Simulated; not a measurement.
Species: Ga+. Configuration: [Ar] 3d10 4s2. All-electron calculation, non-relativistic Kohn-Sham, PBEsol, spin-polarised, spherical densities, point nucleus. Program: a radial shooting solver on a logarithmic mesh with Libxc functionals.

Unscreened Slater integrals over Kohn-Sham orbitals (eV). They are taken over the spin-up orbitals.

integral,value
"F0(4s,4s)",10.945
"F0(4s,3d)",13.972
"G2(4s,3d)",1.3900
"F0(4s,3p)",14.177
"G1(4s,3p)",0.79008
"F0(4s,3s)",14.209
"G0(4s,3s)",0.57700
"F0(3d,3d)",31.616
"F2(3d,3d)",14.531
"F4(3d,3d)",9.0227
"F0(3d,3p)",33.539
"F2(3d,3p)",15.764
"G1(3d,3p)",19.381
"G3(3d,3p)",11.784
"F0(3d,3s)",33.978
"G2(3d,3s)",14.620
"F0(3p,3p)",35.960
"F2(3p,3p)",17.947
"F0(3p,3s)",36.440
"G1(3p,3s)",24.072
"F0(3s,3s)",36.971

Timing: the calculation behind this needed 0.15 s of wall time on one thread (processor not recorded).
